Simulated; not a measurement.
`FC1O[SiH2]1` and `SC1O[SiH2]1` differ in one atom or group.

PBE0-D4/def2-TZVP geometries, multiplicity 1. Each molecule was computed in one conformer, which needn't be the lowest.

| property | `FC1O[SiH2]1` |
| --- | --- |
| LUMO energy (PBE0/def2-TZVPP) / eV | -0.90 |
| HOMO energy (B3LYP/def2-TZVPP) / eV | -7.45 |
| size of the dipole moment (ωB97M-V/def2-TZVPP) / D | 2.67 |
| size of the dipole moment (PBE/def2-TZVPP) / D | 2.26 |
| HOMO energy (PBE0/def2-TZVPP) / eV | -7.65 |
| ideal-gas entropy at 298 K and 1 bar (rigid rotor, harmonic PBE0-D4/def2-TZVP) / J/(mol·K) | 284 |

Give the same properties after the change, and the shifts. (An estimate is asked.)

The calculation gave: 
```tsv
property	`SC1O[SiH2]1`	shift
LUMO energy (PBE0/def2-TZVPP) / eV	-0.80	0.10
HOMO energy (B3LYP/def2-TZVPP) / eV	-6.97	0.48
size of the dipole moment (ωB97M-V/def2-TZVPP) / D	1.67	-1.00
size of the dipole moment (PBE/def2-TZVPP) / D	1.45	-0.81
HOMO energy (PBE0/def2-TZVPP) / eV	-7.22	0.43
ideal-gas entropy at 298 K and 1 bar (rigid rotor, harmonic PBE0-D4/def2-TZVP) / J/(mol·K)	304	20
```

With PBE0 the HOMO rises by 0.43 eV and the LUMO rises by 0.10 eV, so the gap narrows by about 0.33 eV. PBE moves the HOMO by 0.33 eV and ωB97M-V by 0.46 eV. The zero-point energy changes by 18.3 kJ/mol with +3 modes. Dipoles are sizes alone; their direction can turn.

B3LYP here is the variant with VWN-RPA as its local correlation; programs differ in this.

Positive LUMOs are unbound, so they and the gaps depend on the basis.

Wall times of runs on species here (7 to 8 atoms): PBE0-D4/def2-TZVPP single point (2 runs), 2.2 to 2.5 s each; B97M-V/def2-TZVPP single point (2 runs), 8 to 9 s each; wB97M-V/def2-TZVPP single point (2 runs), 9 to 11 s each; PBE0-D4/def2-TZVP relaxation (2 runs), 21 to 25 s each; PBE0-D4/def2-TZVP vibrational analysis (2 runs), 78 s to 1.7 min each. They ran on 2 threads of Arm Neoverse V1 or Arm Neoverse V2. The hosts were shared with other jobs. The program was a development build.
